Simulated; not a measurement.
Results of a calculation; reference values are marked as such.
Correlation energies from several functionals, in hartree. Species: La3+ [Xe]; Pb3+ [Xe] 4f14 5d10 6s1; S6+ [Ne]; Po38+ [Kr] 4d10; Ra+ [Rn] 7s1. Level of theory: non-relativistic Kohn-Sham, exchange-only PBE, spin-polarised, spherical densities, point nucleus (a radial shooting solver on a logarithmic mesh with Libxc functionals). Every spin shell is full or empty, so the densities are truly spherical. Functionals are evaluated on that one density, not self-consistently.

[
 {"functional": "PW92", "La3+": "-5.3500", "Pb3+": "-8.4074", "S6+": "-0.92541", "Po38+": "-5.6199", "Ra+": "-9.1456"},
 {"functional": "VWN5", "La3+": "-5.3728", "Pb3+": "-8.4418", "S6+": "-0.93012", "Po38+": "-5.6400", "Ra+": "-9.1818"},
 {"functional": "Wigner", "La3+": "-2.9080", "Pb3+": "-4.2854", "S6+": "-0.54006", "Po38+": "-2.5526", "Ra+": "-4.6784"},
 {"functional": "Chachiyo", "La3+": "-5.2834", "Pb3+": "-8.3178", "S6+": "-0.91128", "Po38+": "-5.5791", "Ra+": "-9.0492"},
 {"functional": "PBE", "La3+": "-2.9998", "Pb3+": "-4.9478", "S6+": "-0.40042", "Po38+": "-2.8980", "Ra+": "-5.4029"},
 {"functional": "PBEsol", "La3+": "-3.3886", "Pb3+": "-5.5323", "S6+": "-0.47338", "Po38+": "-3.2837", "Ra+": "-6.0428"},
 {"functional": "P86", "La3+": "-3.4038", "Pb3+": "-5.5519", "S6+": "-0.46752", "Po38+": "-3.4883", "Ra+": "-6.0762"},
 {"functional": "PW91", "La3+": "-3.2428", "Pb3+": "-5.3096", "S6+": "-0.44950", "Po38+": "-3.2108", "Ra+": "-5.7948"},
 {"functional": "AM05", "La3+": "-4.9949", "Pb3+": "-7.9306", "S6+": "-0.83636", "Po38+": "-5.2714", "Ra+": "-8.6300"},
 {"functional": "OP (B88)", "La3+": "-2.7411", "Pb3+": "-4.2814", "S6+": "-0.44916", "Po38+": "-2.6168", "Ra+": "-4.6411"},
 {"functional": "revTPSS", "La3+": "-3.0345", "Pb3+": "-4.9823", "S6+": "-0.41214", "Po38+": "-2.9185", "Ra+": "-5.4435"},
 {"functional": "B95", "La3+": "-3.7019", "Pb3+": "-6.1589", "S6+": "-0.49786", "Po38+": "-3.9644", "Ra+": "-6.7345"},
 {"functional": "Tao-Mo", "La3+": "-2.9037", "Pb3+": "-4.8397", "S6+": "-0.36435", "Po38+": "-2.8192", "Ra+": "-5.2848"}
]

Run times: 5 timed runs behind this took 0.16 to 0.49 s of wall time each (median 0.34 s), on one thread (processor not recorded).
